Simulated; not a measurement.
Ionisation ladder of fermium, from Fm66+ to Fm87+. Each ion is in the ground configuration listed by NIST, and IE = E(next ion) - E(this ion). Method: scalar-relativistic Kohn-Sham, r2SCAN, spin-polarised, spherical densities, finite nucleus; open shells are filled with parallel spins first (spin-orbit coupling, left out, can overturn this in heavy ions); meta-GGA in the generalised Kohn-Sham scheme; Fermi nuclear charge, rms radius 5.89 fm (estimated from 0.836 A^(1/3) + 0.57 fm); computed with a radial shooting solver on a logarithmic mesh with Libxc functionals.

| species | configuration | IE, Delta-SCF (eV) | <r> HOMO (bohr) | IE, NIST (eV) | kind | error (eV) |
|---|---|---|---|---|---|---|
| Fm66+ | [Ar] 3d10 4s2 4p4 | 4873.4 | 0.269 | 4760 | theory | +113.4 |
| Fm67+ | [Ar] 3d10 4s2 4p3 | 4984.1 | 0.268 | 4840 | theory | +144.1 |
| Fm68+ | [Ar] 3d10 4s2 4p2 | 5065.3 | 0.267 | 5420 | theory | -354.7 |
| Fm69+ | [Ar] 3d10 4s2 4p1 | 5144.0 | 0.266 | 5510 | theory | -366.0 |
| Fm70+ | [Ar] 3d10 4s2 | 5785.7 | 0.252 | 5760 | theory | +25.7 |
| Fm71+ | [Ar] 3d10 4s1 | 5882.0 | 0.251 | 5860 | theory | +22.0 |
| Fm72+ | [Ar] 3d10 | 9325.7 | 0.120 | 9200 | theory | +125.7 |
| Fm73+ | [Ar] 3d9 | 9511.4 | 0.120 | 9370 | theory | +141.4 |
| Fm74+ | [Ar] 3d8 | 9697.6 | 0.119 | 9570 | theory | +127.6 |
| Fm75+ | [Ar] 3d7 | 9884.1 | 0.119 | 9770 | theory | +114.1 |
| Fm76+ | [Ar] 3d6 | 10070.5 | 0.118 | 9970 | theory | +100.5 |
| Fm77+ | [Ar] 3d5 | 10330.0 | 0.117 | 10160 | theory | +170.0 |
| Fm78+ | [Ar] 3d4 | 10523.8 | 0.116 | 10660 | theory | -136.2 |
| Fm79+ | [Ar] 3d3 | 10718.1 | 0.116 | 10860 | theory | -141.9 |
| Fm80+ | [Ar] 3d2 | 10912.6 | 0.115 | 11080 | theory | -167.4 |
| Fm81+ | [Ar] 3d1 | 11107.0 | 0.115 | 11280 | theory | -173.0 |
| Fm82+ | [Ar] | 12260.9 | 0.127 | 11850 | theory | +410.9 |
| Fm83+ | [Ne] 3s2 3p5 | 12432.3 | 0.127 | 12020 | theory | +412.3 |
| Fm84+ | [Ne] 3s2 3p4 | 12599.1 | 0.126 | 12220 | theory | +379.1 |
| Fm85+ | [Ne] 3s2 3p3 | 12838.9 | 0.126 | 12390 | theory | +448.9 |
| Fm86+ | [Ne] 3s2 3p2 | 13013.3 | 0.125 | 14180 | theory | -1166.7 |
| Fm87+ | [Ne] 3s2 3p1 | 13183.1 | 0.125 | 14400 | theory | -1216.9 |

Reference values: NIST Atomic Spectra Database (exp. = measured, semi-emp. = semi-empirical, theory = theoretical value adopted there). The ionisation energy per charge of the ion left behind rises most, in proportion, at Fm72+ ([Ar] 3d10), from 81.695 to 127.75 eV. Open shells are spherical and high-spin; term and fine-structure splittings are not resolved. Spin-orbit splitting is averaged out at the scalar-relativistic level.

Run times: 23 timed runs behind this needed 0.08 to 0.18 s of wall time each (median 0.13 s), on one thread (processor not recorded).
